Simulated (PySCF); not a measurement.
Compound: Ni(CS)2(CO)2, C4NiO2S2 (singlet state).
SMILES: `[O+]#[C-]->[Ni](<-[C-]#[O+])(<-[C-]#[S+])<-[C-]#[S+]`

The closed-shell ground state was solved at several levels (PySCF, density fitting, gas phase, non-relativistic). Isolated species at its PBE0-D3(BJ)/def2-SVP geometry, gas phase.

```tsv
level	basis functions	HOMO (eV)	LUMO (eV)	gap (eV)	dipole (D)
PBE/pcSseg-1 (pcSseg-2 on Ni)	223	-6.13	-2.96	3.17	0.99
B3LYP/pcSseg-1 (pcSseg-2 on Ni)	223	-6.94	-2.24	4.70	1.15
wB97X-D/def2-SVPD	214	-8.97	-0.44	8.53	1.17
```

What might PBE0/pcSseg-1 (pcSseg-2 on Ni) (223 basis functions) give for the same quantities?

HOMO -7.19 eV, LUMO -2.08 eV, gap 5.11 eV, dipole 1.10 D.

Over all these levels, which gives the widest orbital gap and which the narrowest?

wB97X-D/def2-SVPD (range-separated hybrid) has the widest, 8.53 eV, and PBE/pcSseg-1 (pcSseg-2 on Ni) (GGA) the narrowest, 3.17 eV. Functional and basis both differ between the two, so the spread mixes both effects.

In the pcSseg-1 (pcSseg-2 on Ni) basis, how does the gap go with the fixed share of exact exchange?

PBE (0 %) 3.17 eV; B3LYP (20 %) 4.70 eV; PBE0 (25 %) 5.11 eV. Each rise in the share widens the gap here.

How far do the dipole and the HOMO energy spread over the levels?

The dipole runs from 0.99 to 1.17 D (mean 1.10 D) and the HOMO from -8.97 to -6.13 eV.

Wall time of the runs with 9 atoms in the input: B3LYP/pcSseg-1 Ni:pcSseg-2 NMR shielding, 1.8 min; PBE0/pcSseg-1 Ni:pcSseg-2 NMR shielding, 2.1 min; TDDFT wB97X-D/def2-SVPD, 2.4 min; PBE/pcSseg-1 Ni:pcSseg-2 NMR shielding, 7.7 min. They ran on one thread of Arm Neoverse N1. The times give a sense of scale, and aren't a controlled comparison. The hosts were shared, so the times are rough.
